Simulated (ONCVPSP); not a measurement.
Al (Z = 13): ONCV pseudisation with LDA (Perdew-Wang 92), scalar-relativistic reference atom.

aluminium, optimised norm-conserving Vanderbilt (ONCV), made with ONCVPSP 4.0.1 (LDA (Perdew-Wang 92), scalar-relativistic). Core [Ne], reference 3s2 3p1. Waves: 3s: rc 1.50 bohr, ncon 4, nbas 8, qcut 4.9 1/bohr, 3 projectors, debl 3.9 Ha; 3p: rc 2.60 bohr, ncon 4, nbas 8, qcut 2.5 1/bohr, 2 projectors, debl 3 Ha; d scattering state at 0.03 Ha: rc 2.30 bohr, ncon 4, nbas 9, qcut 3.6 1/bohr, 2 projectors, debl 0.7 Ha. Local part: polynomial inside 1.00 bohr (lpopt 3, dvloc0 0 Ha). Core correction: Teter function, fcfact 4.75, rcfact 1.5.

All-electron outer shells of the reference configuration (LDA (PZ), scalar-relativistic, ld1.x):

```csv
shell,level (eV),outermost node (bohr),outermost maximum (bohr)
2s,-107.50,0.17,0.50
2p,-69.71,–,0.43
3s,-7.84,0.80,2.06
3p,-2.79,0.82,2.64
```

Question: Is a potential produced?

Answer: No. ONCVPSP 4.0.1 stopped with "optimize: ERROR ps0norm > uunorm, code will stop": the continuity conditions at rc already need more norm inside rc than the all-electron wave has, so norm conservation cannot be met. It happened in the s channel.

Cost: the ONCVPSP run behind this lasted 0.25 s of wall time on one thread (processor not recorded).
